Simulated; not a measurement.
Values are calculated unless marked as measured or tabulated.
Pa LXXXV, configuration [He] 2s2 2p3.

Code: a radial shooting solver on a logarithmic mesh with Libxc functionals. Model: non-relativistic Kohn-Sham, TPSS, spin-polarised, spherical densities, point nucleus; open shells are filled with parallel spins first (spin-orbit coupling, left out, can overturn this in heavy ions); meta-GGA in the generalised Kohn-Sham scheme; relativity is left out, which matters for an element this heavy.

Energy parts (eV):
part                      energy
total                 -355535.03
kinetic                355528.66
electron-nucleus      -721565.53
Hartree                 13624.37
exchange-correlation    -3122.53

Orbitals (lengths in bohr, moments of r in powers of bohr; <r^-3> diverges for s and p1/2; r(90%) holds 90 % of the orbital's charge):
orbital  occ.  eigenvalue (eV)  r(90%)  <r^-3>
1s up       1        -107927.9  0.0295       -
1s down     1        -107857.8  0.0294       -
2s up       1        -25636.81   0.103       -
2s down     1        -25526.91   0.103       -
2p up       3        -25316.09  0.0911   28890
2p down     0        -25172.95  0.0914   28770
3s up       0        -11123.97   0.223       -
3s down     0        -11094.77   0.223       -
3p up       0        -11011.56   0.213    8232
3p down     0        -10976.91   0.213    8213

The highest occupied level is 2p up at -25316 eV. For comparison, the ionisation energy in NIST's Atomic Spectra Database is 25970 eV (theoretical). In exact Kohn-Sham theory the highest level is minus the ionisation energy, but local and semilocal functionals leave it too shallow, through self-interaction and a potential that decays too fast; potentials with the right tail come closer. The density falls to 0.001 e/bohr^3 at r = 0.26 bohr. Summed over all electrons, <r^2> = 0.02311 bohr^2, which gives a Langevin (diamagnetic) susceptibility term of -0.0183 x 10^-6 cm^3/mol. The spin density at the nucleus is 44.2 e/bohr^3 (1s -178.4, 2s 222.7). Virial ratio -V/T = 2.00002.

The calculation behind this took 0.09 s (wall time) on one thread (processor not recorded).
